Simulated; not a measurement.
Reactions of C$_{3}$H$_{6}$OSi, SMILES `OC#CC[SiH3]`.

Calculated with an electronic-structure code (gas phase, PBE0-D4/def2-TZVP geometries, no zero-point term in ΔE). CBS: MP2 limit from def2 TZ/QZ plus the TZ coupled-cluster correction, frozen cores. This one scheme is used for every species. Functionals use def2-TZVPP. B3LYP here is the variant with VWN-RPA as its local correlation; programs differ in this. For Ga, Se outer-core shells are correlated without core-valence functions, which leaves a few kJ/mol of doubt a bond. Scalar relativity is left out up to krypton. One conformer a species, not always the lowest.

```json
{"reaction": "`OC#CC[SiH3]` + `N=C(F)F` → `FC(F)=N[SiH3]` + `CC#CO`", "CCSD/CBS(def2) (kcal/mol)": "-13.2", "B2PLYP (kcal/mol)": "-14.1", "B3LYP-D4 (kcal/mol)": "-13.7", "r2SCAN-D4 (kcal/mol)": "-13.1", "CCSD(T)/CBS(def2) (kcal/mol)": "-12.8"}
{"reaction": "`OC#CC[SiH3]` + `FCSS` → `FC([SiH3])SS` + `CC#CO`", "CCSD/CBS(def2) (kcal/mol)": "3.5", "B2PLYP (kcal/mol)": "3.7", "B3LYP-D4 (kcal/mol)": "2.6", "r2SCAN-D4 (kcal/mol)": "2.9", "CCSD(T)/CBS(def2) (kcal/mol)": "2.9"}
{"reaction": "`OC#CC[SiH3]` + NH₃ → `NC#CO` + `C[SiH3]`", "CCSD/CBS(def2) (kcal/mol)": "10.4", "B2PLYP (kcal/mol)": "8.6", "B3LYP-D4 (kcal/mol)": "8.0", "r2SCAN-D4 (kcal/mol)": "8.2", "CCSD(T)/CBS(def2) (kcal/mol)": "10.7"}
{"reaction": "`OC#CC[SiH3]` + `CN[SiH](O)O` → `CN([SiH3])[SiH](O)O` + `CC#CO`", "CCSD/CBS(def2) (kcal/mol)": "-12.7", "B2PLYP (kcal/mol)": "-12.4", "B3LYP-D4 (kcal/mol)": "-12.9", "r2SCAN-D4 (kcal/mol)": "-12.4", "CCSD(T)/CBS(def2) (kcal/mol)": "-12.9"}
{"reaction": "`OC#CC[SiH3]` → `CC#CO` + `[SiH2]`", "CCSD/CBS(def2) (kcal/mol)": "54.1", "B2PLYP (kcal/mol)": "54.0", "B3LYP-D4 (kcal/mol)": "54.0", "r2SCAN-D4 (kcal/mol)": "60.0", "CCSD(T)/CBS(def2) (kcal/mol)": "55.3"}
{"reaction": "`OC#CC[SiH3]` + `C=CCN` → `C=CCN[SiH3]` + `CC#CO`", "CCSD/CBS(def2) (kcal/mol)": "-13.6", "B2PLYP (kcal/mol)": "-13.9", "B3LYP-D4 (kcal/mol)": "-14.2", "r2SCAN-D4 (kcal/mol)": "-13.3", "CCSD(T)/CBS(def2) (kcal/mol)": "-13.3"}
{"reaction": "`OC#CC[SiH3]` + `N=CS` → `[SiH3]/N=C\\S` + `CC#CO`", "CCSD/CBS(def2) (kcal/mol)": "-9.8", "B2PLYP (kcal/mol)": "-11.1", "B3LYP-D4 (kcal/mol)": "-11.6", "r2SCAN-D4 (kcal/mol)": "-10.9", "CCSD(T)/CBS(def2) (kcal/mol)": "-10.0"}
{"reaction": "`OC#CC[SiH3]` + H₂Se → `OC#C[SeH]` + `C[SiH3]`", "CCSD/CBS(def2) (kcal/mol)": "3.2", "B2PLYP (kcal/mol)": "1.6", "B3LYP-D4 (kcal/mol)": "2.2", "r2SCAN-D4 (kcal/mol)": "1.8", "CCSD(T)/CBS(def2) (kcal/mol)": "2.7"}
{"reaction": "`OC#CC[SiH3]` + `C[O][GaH][OH]` → `C[O][Ga]([OH])[CH2][SiH3]` + `C#CO`", "CCSD/CBS(def2) (kcal/mol)": "-9.0", "B2PLYP (kcal/mol)": "-6.8", "B3LYP-D4 (kcal/mol)": "-6.7", "r2SCAN-D4 (kcal/mol)": "-6.8", "CCSD(T)/CBS(def2) (kcal/mol)": "-9.3"}
{"reaction": "`OC#CC[SiH3]` + `O=CO` → `O=COC[SiH3]` + `C#CO`", "CCSD/CBS(def2) (kcal/mol)": "17.4", "B2PLYP (kcal/mol)": "17.3", "B3LYP-D4 (kcal/mol)": "16.6", "r2SCAN-D4 (kcal/mol)": "17.4", "CCSD(T)/CBS(def2) (kcal/mol)": "17.1"}
```

Largest T1 diagnostic: 0.016, for `O=CO`.

Wall times of runs on species here (3 to 15 atoms): PBE0-D4/def2-TZVPP single point (23 runs), 0.25 to 4.2 s each on 2 to 4 threads, plus one NVIDIA H100 GPU for 2 of the runs; B3LYP-D4/def2-TZVPP single point (23 runs), 0.3 to 7.5 s each on 2 to 4 threads, plus one NVIDIA H100 GPU for 2 of the runs; r2SCAN-D4/def2-TZVPP single point (23 runs), 0.55 to 6.5 s each on 2 to 4 threads, plus one NVIDIA H100 GPU for 2 of the runs; PBE0-D4/def2-TZVP relaxation (23 runs), 1.3 to 67 s each on 2 to 4 threads, plus one NVIDIA H100 GPU for 3 of the runs; CCSD(T)/def2-TZVPP single point (23 runs), 0.35 s to 5.4 min each on 2 to 4 threads, plus one NVIDIA H100 GPU for 3 of the runs; PBE0-D4/def2-TZVP vibrational analysis (18 runs), 0.9 s to 4.2 min each on 2 to 4 threads, plus one NVIDIA H100 GPU for 2 of the runs. They ran on various AMD EPYC, Arm Neoverse and Intel Xeon processors (where recorded). Some hosts and some GPUs were shared with other jobs. The program was a development build.
